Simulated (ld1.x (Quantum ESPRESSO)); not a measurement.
# Pseudopotential generation for Ti: TM, PBE, non-relativistic.

* Element: titanium
* Generator: ld1.x (Quantum ESPRESSO) 7.5
* Type: norm-conserving Troullier–Martins (Kleinman–Bylander form)
* Functional: PBE
* Relativity: non-relativistic
* Frozen core: [Ne] 3s2
* Valence charge: 10
* Reference configuration: 3p6 3d2 4s1.5 4p0 (charge +0.5)
* Partial waves: 4s (bound): rc 2.95 bohr; 3d (bound): rc 2.50 bohr; 3p (bound): rc 1.60 bohr
* Local potential: the p channel
* Core correction: none

All-electron outer shells of the reference configuration (PBE, non-relativistic, ld1.x):

```csv
shell,level (eV),outermost node (bohr),outermost maximum (bohr)
3s,-65.26,0.40,0.88
3p,-42.24,0.37,0.90
3d,-7.80,–,0.97
4s,-7.26,1.25,2.85
4p,-3.93,1.38,3.57
```

Problem. Estimate the cutoffs (Ry, on a coarse ladder) from which the occupation-weighted sum of valence levels, in a spherical-Bessel basis at the reference potential, stays within 10 and 1 mRy of its value at 400 Ry.

Solution. 45 Ry and 80 Ry.

Problem. Does the potential have ghost states?

Solution. Ghost state, extra bound levels that the all-electron valence spectrum of the same l lacks: s at -59.5 eV. A true bound ghost makes a file unfit for plane-wave use.

Problem. Tests: 3p6 3d2 4s2 4p0; 3p6 3d2 4s1 4p0; 3p6 3d2 4s0 4p0; 3p6 3d0 4s0 4p0; 3p6 3d2.5 4s1.5 4p0; 3p6 3d3 4s0 4p0; 3p6 3d2 4s1 4p1. Which has the largest error in its energy relative to the reference configuration, and how large is it?

Solution. 3p6 3d0 4s0 4p0, with +1663 meV (all-electron minus pseudo) on +88.46 eV.

The calculation behind this needed 2.1 s of wall time on one thread (processor not recorded).
